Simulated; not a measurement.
Reactions of CH$_{4}$N$_{2}$Si, SMILES `N[SiH]1C=N1`.

Isolated molecules relaxed with PBE0-D4/def2-TZVP; ΔE leaves out vibrations. CCSD(T)/CBS adds triple-zeta CCSD(T) − MP2 to the extrapolated MP2 energy (def2 sets, frozen cores). This one scheme is used for every species, atoms too. DFT in def2-TZVPP. Open shells (•) are unrestricted, without spin–orbit coupling. Spin–orbit coupling would lower the free atoms: a little for C, Si. For Br outer-core shells are correlated without core-valence functions, so the limit isn't a true one: a few kJ/mol of doubt a bond, and 10 to 20 or more in all where bonds break to atoms. Scalar relativity is left out up to krypton. One conformer a species, not always the lowest.

```tsv
reaction	ωB97M-V (kJ/mol)	ωB97X-V (kJ/mol)	PBE-D4 (kJ/mol)	PBE0-D4 (kJ/mol)	CCSD(T)/CBS(def2) (kJ/mol)
`N[SiH]1C=N1` + CH₃OH → `CO[SiH]1C=N1` + NH₃	-35	-35	-33	-32	-35
`N[SiH]1C=N1` → C• + 4 H• + 2 N• + Si•	2945	2946	3013	2926	2920
`N[SiH]1C=N1` + H–F → `F[SiH]1C=N1` + NH₃	-73	-73	-69	-67	-69
`N[SiH]1C=N1` + `C=N` → `N=C[SiH]1C=N1` + NH₃	65	66	46	57	63
`N[SiH]1C=N1` + H₂O → `O[SiH]1C=N1` + NH₃	-40	-40	-38	-37	-37
`N[SiH]1C=N1` → `C1=N[SiH2]N1`	-34	-39	-41	-42	-33
`N[SiH]1C=N1` + HBr → `Br[SiH]1C=N1` + NH₃	-30	-29	-39	-36	-34
`N[SiH]1C=N1` + CH₄ → `C[SiH]1C=N1` + NH₃	62	63	53	57	61
```

Largest T1 diagnostic: 0.016, for `N=C[SiH]1C=N1`.

Wall-clock times of runs on species here (2 to 10 atoms): PBE-D4/def2-TZVPP single point (15 runs), 0.2 to 3.3 s each on 2 to 4 threads; PBE0-D4/def2-TZVP vibrational analysis (14 runs), 0.8 s to 2.8 min each on 2 threads. They ran on various AMD EPYC, Arm Neoverse and Intel Xeon processors (where recorded). Some hosts were shared, so the times are rough. The program was a development build.
